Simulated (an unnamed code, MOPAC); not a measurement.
Si29H27(Cl)9 nanodot, groups spread as far apart as possible, neutral singlet in the gas phase. 

Cartesian coordinates (Å):
```xyz
65

Si    -0.0021     0.0006     0.0035
Si    -1.3522    -1.3654     1.3679
Si    -1.3526     1.3716    -1.3572
Si     1.3728    -1.3367    -1.3560
Si     1.3517     1.3478     1.3718
Si    -2.7010    -2.7209    -0.0085
Si    -2.7194    -0.0001    -2.6988
Si    -2.6939     0.0223     2.7187
Si    -2.6879     2.7393     0.0202
Si    -0.0009    -2.6918    -2.7047
Si     0.0359    -2.7124     2.7140
Si     0.0381     2.6979    -2.7208
Si     0.0156     2.7379     2.7259
Si     2.7294    -2.6817     0.0204
Si     2.7501    -0.0125    -2.7306
Si     2.7272     0.0099     2.7392
Si     2.7126     2.6759    -0.0148
Si    -4.0838    -1.4615    -1.4468
Si    -4.0625     1.4825     1.4688
Si    -1.4408    -4.0891    -1.4639
Si    -1.4622    -1.4447    -4.0749
Si    -1.4462     1.4790     4.0903
Si    -1.4383     4.1119     1.4725
Si     1.4930    -4.0828     1.4595
Si     1.4775    -1.4624     4.0979
Si     1.4960     1.4520    -4.0931
Si     1.4859     4.0752    -1.4649
Si     4.0998    -1.4452     1.4869
Si     4.1090     1.4494    -1.4668
H      0.9193     3.5853     3.5880
H      3.6049    -0.9209    -3.5782
H      3.5770     0.9135     3.5989
H     -4.7110    -2.4273    -2.4219
H     -5.1727    -0.7418    -0.7061
H     -5.1601     0.7649     0.7382
H     -4.6822     2.4504     2.4464
H     -2.4096    -4.7151    -2.4365
H     -0.7090    -5.1781    -0.7355
H     -2.4258    -2.4205    -4.7045
H     -0.7343    -0.7105    -5.1628
H     -2.4339     2.4365     4.7116
H     -0.7322     0.7482     5.1910
H     -2.4224     4.7334     2.4332
H     -0.7219     5.2103     0.7412
H      0.7712    -5.1790     0.7314
H      2.4658    -4.7012     2.4327
H      0.7326    -0.7617     5.1976
H      2.4424    -2.4433     4.7184
H      0.7654     0.7461    -5.1989
H      2.4555     2.4426    -4.7065
H      0.7598     5.1689    -0.7372
H      2.4640     4.6956    -2.4315
H      4.7154    -2.4368     2.4439
H      5.2040    -0.7314     0.7618
H      5.2108     0.7424    -0.7314
H      4.7266     2.4439    -2.4195
Cl    -3.9130    -3.9510     1.1911
Cl     3.8887     3.8541     1.2855
Cl    -3.9090     3.9439    -1.1963
Cl     3.9578    -3.8371    -1.2432
Cl    -3.9454     1.2036    -3.9107
Cl    -3.9176    -1.1906     3.9249
Cl     1.2438    -3.8511    -3.9479
Cl    -1.1777    -3.9412     3.9141
Cl    -1.1770     3.9107    -3.9357
```
Charge 0, spin multiplicity 1.

All levels are single points at this geometry (PBE-D3(BJ)/def2-SVP); Pople sets use spherical d functions. Orbital energies aren't observables, and empty levels follow the basis.

| level | HOMO (eV) | LUMO (eV) | gap (eV) | dipole (D) | vertical IE, Delta-SCF (eV) |
|---|---|---|---|---|---|
| PBE-D3(BJ)/def2-SVP in the unnamed code | -6.27 | -3.27 | 3.00 | 2.29 | 7.58 |
| PBE0-D3(BJ)/def2-SVP in the unnamed code | -7.35 | -2.71 | 4.64 | 2.65 | – |
| AM1 in MOPAC | -10.13 | -2.57 | 7.56 | 2.85 | – |
| PM3 in MOPAC | -8.83 | -3.42 | 5.41 | 2.87 | – |
| PM6 in MOPAC | -8.31 | -3.25 | 5.06 | 2.15 | – |
| PM7 in MOPAC | -10.28 | -1.97 | 8.30 | 4.39 | – |

The unnamed code is an electronic-structure program.
